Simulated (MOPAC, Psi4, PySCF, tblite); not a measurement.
Approach curve of the dimer CHF3 ··· BCl3 (SMILES FC(F)F and ClB(Cl)Cl), singlet. Monomers: optimised at B3LYP-D3(BJ) (def2-TZVP), held rigid. Orientation: lowest of the rigid-body minima from ten starts at GFN2-xTB. Only R, the distance of the centres of mass, is varied, so the lowest point isn't the relaxed dimer.

Methods: GFN2-xTB (tblite); RHF/STO-3G = restricted Hartree-Fock/STO-3G, no counterpoise correction (PySCF 2.14.0); PM7, restricted, heats of formation (MOPAC); SAPT0/jun-cc-pVDZ, frozen core (Psi4).

Interaction energies in kJ/mol; the last columns give the difference from SAPT0:

| R / Å | GFN2-xTB | RHF/STO-3G | PM7 | SAPT0/jun-cc-pVDZ | GFN2-xTB − SAPT0/jun-cc-pVDZ | RHF/STO-3G − SAPT0/jun-cc-pVDZ | PM7 − SAPT0/jun-cc-pVDZ |
|---|---|---|---|---|---|---|---|
| 3.29 | 6.18 | 19.52 | -21.09 | 24.43 | -18.25 | -4.91 | -45.52 |
| 3.48 | -3.92 | 7.38 | -25.25 | 8.65 | -12.57 | -1.27 | -33.90 |
| 3.65 | -7.67 | 2.21 | -24.87 | 1.44 | -9.11 | 0.77 | -26.30 |
| 3.88 | -8.90 | -0.64 | -21.74 | -2.81 | -6.09 | 2.17 | -18.93 |
| 4.08 | -8.45 | -1.37 | -18.41 | -3.93 | -4.52 | 2.56 | -14.48 |
| 4.28 | -7.53 | -1.47 | -15.30 | -3.99 | -3.55 | 2.52 | -11.31 |
| 4.60 | -5.90 | -1.23 | -11.21 | -3.29 | -2.61 | 2.06 | -7.92 |
| 4.89 | -4.58 | -0.97 | -8.40 | -2.53 | -2.04 | 1.56 | -5.87 |
| 5.38 | -2.89 | -0.64 | -4.96 | -1.54 | -1.35 | 0.90 | -3.42 |
| 6.09 | -1.47 | -0.37 | -2.20 | -0.75 | -0.72 | 0.39 | -1.45 |
| 7.11 | -0.60 | -0.18 | -0.82 | -0.30 | -0.30 | 0.12 | -0.52 |
| 8.41 | -0.23 | -0.09 | -0.32 | -0.12 | -0.12 | 0.03 | -0.20 |

GFN2-xTB is furthest from SAPT0/jun-cc-pVDZ at 3.29 (-18.25 kJ/mol, below); its mean absolute difference over the points is 5.10 kJ/mol.

RHF/STO-3G is furthest from SAPT0/jun-cc-pVDZ at 3.29 (-4.91 kJ/mol, below); its mean absolute difference over the points is 1.61 kJ/mol.

PM7 is furthest from SAPT0/jun-cc-pVDZ at 3.29 (-45.52 kJ/mol, below); its mean absolute difference over the points is 14.15 kJ/mol.
